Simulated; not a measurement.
# C₂H₆AlCl ··· H₂Te

The pair of C₂H₆AlCl (SMILES C[Al](C)Cl, atoms 1–10) and H₂Te (SMILES [TeH2], atoms 11–13), both closed shells, in one local arrangement (a lower one may exist), relaxed at PBE0-D4/def2-TZVP:

```
atom    x (Å)    y (Å)    z (Å)
  C1   0.8221  -0.0219  -1.8965
 Al2  -0.3021   0.4586  -0.3716
  C3  -1.5688  -0.7667   0.4723
 Cl4  -0.7999   2.5503  -0.2156
  H5   1.6050   0.7177  -2.0853
  H6   1.3000  -0.9979  -1.7650
  H7   0.2161  -0.0837  -2.8072
  H8  -1.1273  -1.7512   0.6551
  H9  -2.4368  -0.9196  -0.1787
 H10  -1.9460  -0.3815   1.4233
Te11   1.7105   0.8308   1.6826
 H12   0.5639   1.0786   2.8496
 H13   1.9632  -0.7133   2.2370
```

Basis: def2-TZVPPD, with def2-QZVPPD for the basis limit; cores frozen in the correlated methods. Filled d shells of the heavier atoms are correlated. Core potentials replace the inner electrons of the atoms past krypton. The def2 sets are not built for correlating such inner shells, so the correlated values are less sure here. B3LYP uses VWN-RPA correlation. Extrapolation: Hartree–Fock as exp(−7.88 √X), correlation as X^−2.97. Interaction energies count from these two fragments, frozen as in the pair, with the counterpoise correction; negative means bound.

(1) What is the interaction energy by CCSD(T) at an estimated basis limit (MP2 extrapolated from triple and quadruple zeta, plus CCSD(T) − MP2 in triple zeta)? (Judge from chemistry; the value comes from the calculation.)

(2) Which atoms make the shortest contact between the fragments?

The T1 diagnostic stays at or below 0.011.

Results:

(1) Computed: -13.44 kcal/mol. Hartree–Fock alone gives -5.91 kcal/mol at the basis limit. It counts from the two fragments frozen as in the pair.

The same quantity by other methods in triple zeta, and each one's difference from that estimate:
```json
{"method": "PBE-D4", "E_int (kcal/mol)": "-14.92", "difference": "-1.48"}
{"method": "revPBE-D4", "E_int (kcal/mol)": "-14.58", "difference": "-1.14"}
{"method": "BLYP-D4", "E_int (kcal/mol)": "-12.58", "difference": "0.86"}
{"method": "r2SCAN-D4", "E_int (kcal/mol)": "-14.32", "difference": "-0.88"}
{"method": "B97M-V", "E_int (kcal/mol)": "-12.99", "difference": "0.45"}
{"method": "PBE0-D4", "E_int (kcal/mol)": "-15.31", "difference": "-1.87"}
{"method": "B3LYP-D4", "E_int (kcal/mol)": "-13.30", "difference": "0.14"}
{"method": "HSE06-D4", "E_int (kcal/mol)": "-15.26", "difference": "-1.82"}
{"method": "wB97X-V", "E_int (kcal/mol)": "-13.72", "difference": "-0.28"}
{"method": "wB97M-V", "E_int (kcal/mol)": "-13.46", "difference": "-0.02"}
{"method": "B2PLYP", "E_int (kcal/mol)": "-9.91", "difference": "3.53"}
{"method": "HF", "E_int (kcal/mol)": "-5.81", "difference": "7.63"}
{"method": "MP2", "E_int (kcal/mol)": "-12.98", "difference": "0.46"}
{"method": "CCSD", "E_int (kcal/mol)": "-10.99", "difference": "2.45"}
{"method": "CCSD(T)", "E_int (kcal/mol)": "-11.95", "difference": "1.49"}
```
Differences are method less estimate.

(2) Al2 and Te11, 2.90 Å apart.

Energy to bend the free fragments (PBE0-D4 minima) into their shapes in the pair, CCSD(T)/def2-TZVPPD: C₂H₆AlCl 2.83 kcal/mol. This must be added to the interaction energy to get the binding energy from relaxed fragments.

Basis-set superposition shift (counterpoise-corrected less uncorrected): CCSD(T) 2.43; MP2 2.47; HF 0.11; PBE0-D4 0.12; wB97M-V 0.16 kcal/mol.

For scale, one of the runs: CCSD(T)/def2-TZVPPD, 368 basis functions (an equivalent command: `dft run in.yaml --threads 2 --backend cuda`). The run took 21 s on 2 CPU threads and a share of one NVIDIA H100 (shared host), with 0.86 GiB of host memory at its peak.
